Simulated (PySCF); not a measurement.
**A survey of ³³S NMR shifts**

Computed data (PySCF): geometry from GFN2-xTB, GIAO PBE0/pcSseg-1 shieldings. One computed conformer, fast rotation and ring inversion assumed for equivalent nuclei, in vacuum, no relativistic terms.

Shieldings were converted by a linear fit to measured shifts: ³³S: δ = 158.28 − 0.937σ (rms 33.3 ppm, 20 shifts vs sulfate, solution or neat liquid). Occasional misses reach two or three times the rms, and more in compound classes unlike the fitted ones.

**Question.** Give the ³³S shifts of `CN(C)C=S`, `O=C(O)CCc1cccs1`.

**Answer.** 
| compound | environment | δ (ppm) |
| --- | --- | --- |
| CN(C)C=S | thione sulfur | -24 |
| O=C(O)CCc1cccs1 | aromatic ring sulfur | -106 |

**Question.** Order these by ³³S shift, lowest first.
A. O=C(Cl)c1cc(F)cs1
B. O=Cc1ccccc1S
C. C=CC[C@]1(F)CS1
D. CN(C)C=S
E. ClCCc1ncsn1
F. Cc1cc2occc2s1

**Answer.** C (-418 ppm, sulfide sulfur), B (-356 ppm, thiol sulfur), F (-178 ppm, aromatic ring sulfur), A (-110 ppm, aromatic ring sulfur), D (-24 ppm, thione sulfur), E (94 ppm, aromatic ring sulfur).

Cost: 8 timed runs behind this (PBE0/pcSseg-1 NMR shielding; inputs of 11 to 18 atoms) took 19 to 67 s of wall time each (median 39 s), on one thread of various Arm Neoverse and Intel Xeon processors (where recorded). Some hosts were shared with other jobs, which can slow a run.
